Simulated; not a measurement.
Reactions of `[OH][Mo]([F])(=[S])=[S]`.

Gas-phase electronic energies from the program, PBE0-D4/def2-TZVP geometries. CBS: MP2 limit from def2 TZ/QZ plus the TZ coupled-cluster correction, frozen cores. This one scheme is used for every species. Elements past krypton have def2 core potentials. For Mo outer-core shells are correlated without core-valence functions, which leaves a few kJ/mol of doubt a bond. Each species was taken in one conformer, which may not be the lowest.

Problem. Order these by ΔE at CCSD(T)/CBS, lowest first. (Estimate.)
A. `[OH][Mo]([F])(=[S])=[S]` + NH₃ → `[NH2][Mo]([F])(=[S])=[S]` + H₂O
B. `[OH][Mo]([F])(=[S])=[S]` + HCl → `[F][Mo](=[S])(=[S])[Cl]` + H₂O
C. `[OH][Mo]([F])(=[S])=[S]` + HCl → `[OH][Mo](=[S])(=[S])[Cl]` + H–F
D. `[OH][Mo]([F])(=[S])=[S]` + CH₄ → `[CH3][Mo]([F])(=[S])=[S]` + H₂O
E. `[OH][Mo]([F])(=[S])=[S]` + CH₄ → `[CH3][Mo]([OH])(=[S])=[S]` + H–F
F. `[OH][Mo]([F])(=[S])=[S]` + NH₃ → `[NH2][Mo]([OH])(=[S])=[S]` + H–F
G. `[OH][Mo]([F])(=[S])=[S]` + H–F → `[F][Mo]([F])(=[S])=[S]` + H₂O
H. `[OH][Mo]([F])(=[S])=[S]` + H₂O → `[OH][Mo]([OH])(=[S])=[S]` + H–F

Solution. B (-0.40 eV), C (-0.26 eV), G (-0.13 eV), A (+0.07 eV), H (+0.19 eV), F (+0.35 eV), D (+0.93 eV), E (+1.11 eV).

Largest T1 diagnostic: 0.025, for `[CH3][Mo]([F])(=[S])=[S]`, so its coupled-cluster energy is less sure.

Wall-clock times of runs on species here (2 to 9 atoms): PBE0-D4/def2-TZVP relaxation (14 runs), 0.65 to 38 s each; PBE0-D4/def2-TZVP vibrational analysis (14 runs), 0.8 s to 3.2 min each. They ran on 2 to 4 threads of various AMD EPYC, Arm Neoverse and Intel Xeon processors (where recorded). Some hosts were shared, and the program was a development build.
